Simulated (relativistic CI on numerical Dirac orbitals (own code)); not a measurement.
Slater and spin-orbit integrals, Po²⁸⁺

Computed by Dirac-Coulomb-Breit CI, separate exchange-only KLI orbitals for each configuration, a model potential for QED, unscaled Slater integrals (own radial code, finite nucleus).

Slater integrals F^k, G^k are unscaled and averaged over j, outside the closed core [Ar] 3d10; ζ comes from projecting the Hamiltonian with its Breit term on Σ l·s of the shell.

- 4s²4p⁶4d¹⁰4f¹⁰: F^2(4f,4f) = 269420, F^4(4f,4f) = 174800, F^6(4f,4f) = 127550, ζ(4f) = 15405 cm⁻¹; <r>(4f) = 0.385, <r^2>(4f) = 0.1711 (bohr units).
- 4s²4p⁶4d¹⁰4f⁹5s: F^2(4f,4f) = 272050, F^4(4f,4f) = 176610, F^6(4f,4f) = 128910, ζ(4f) = 15738, G^3(4f,5s) = 39205 cm⁻¹; <r>(4f) = 0.3819, <r^2>(4f) = 0.1683, <r>(5s) = 0.6884, <r^2>(5s) = 0.528 (bohr units).
- 4s²4p⁶4d⁹4f¹¹: ζ(4d) = 89710, F^2(4f,4f) = 269060, F^4(4f,4f) = 174540, F^6(4f,4f) = 127360, F^2(4d,4f) = 252100, F^4(4d,4f) = 163980, G^1(4d,4f) = 273620, G^3(4d,4f) = 183320, G^5(4d,4f) = 133070, ζ(4f) = 15289 cm⁻¹; <r>(4d) = 0.3945, <r^2>(4d) = 0.1784, <r>(4f) = 0.3854, <r^2>(4f) = 0.1715 (bohr units).

Averages of the first 10 configurations, taken without configuration mixing, which lowers the lowest level and can move excited configurations by several eV; other configurations of the list can lie among them:

```tsv
Configuration	Parity	States	Average energy above the lowest level (eV)
4s²4p⁶4d¹⁰4f¹⁰	even	1001	22.7
4s²4p⁶4d¹⁰4f⁹5s	odd	4004	149.7
4s²4p⁶4d⁹4f¹¹	odd	3640	321.7
4s²4p⁶4d¹⁰4f⁸5s²	even	3003	287.9
4s²4p⁶4d⁸4f¹²	even	4095	623.0
4s²4p⁵4d¹⁰4f¹¹	even	2184	609.4
4s²4p⁶4d¹⁰4f⁹6s	odd	4004	492.8
4s4p⁶4d¹⁰4f¹¹	odd	728	843.1
4s²4p⁴4d¹⁰4f¹²	even	1365	1196.6
4p⁶4d¹⁰4f¹²	even	91	1666.4
```

The run behind this took 1.6 s of wall time on one thread (processor not recorded).
